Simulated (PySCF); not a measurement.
**Core levels of SMILES [BH3-][SbH3+], BH₆Sb**

Structure with atom numbers: `[BH3-:1][SbH3+:2]`; H(Xn) means a hydrogen on atom n.

[PySCF 2.14 with density-fitted X2C routines: core levels; PBE0/pcJ-1 (dyall-v2z on Sb), no solvent, finite nuclei, PBE0-D3(BJ)/def2-SVP geometry]

Spinor energies are not binding energies: they lack relaxation and carry the functional's self-interaction error, while the splittings of deep shells compare well with spectra.

**Question.** List the spinor energies −ε of Sb2 between 25 eV and 9 keV with their spin–orbit splittings (two-component X2C with spin–orbit coupling (screened-nuclear two-electron part)).

**Answer.** 
| shell | −ε (eV) | splitting (eV) |
| --- | --- | --- |
| 2s | 4642.3 |  |
| 2p1/2 | 4339.8 | 251.36 |
| 2p3/2 | 4088.4 |  |
| 3s | 921.3 |  |
| 3p1/2 | 797.4 | 46.89 |
| 3p3/2 | 750.5 |  |
| 3d3/2 | 532.5 | 9.60 |
| 3d5/2 | 522.9 |  |
| 4s | 156.55 |  |
| 4p1/2 | 114.13 | 8.70 |
| 4p3/2 | 105.42 |  |
| 4d3/2 | 37.97 | 1.27 |
| 4d5/2 | 36.69 |  |

**Question.** What binding energies does ΔSCF with one localised hole give?

**Answer.** 
```csv
atom,line,binding energy (eV),−ε less binding energy (eV),partner line (eV)
Sb2,3d5/2,534.26,-11.34,3d3/2 543.87
```

−ε falls short of the binding energy where the functional's self-interaction lifts the orbital by more than relaxation lowers the ion. The partner line adds the orbital splitting. Absolute values are off by a few eV, shifts between compounds are better.

Timing: the PySCF run behind this (8 atoms in its input) needed 28 s of wall time on one thread of Intel Xeon Platinum 8488C, with a peak memory of 0.89 GiB. The host was shared with other jobs.
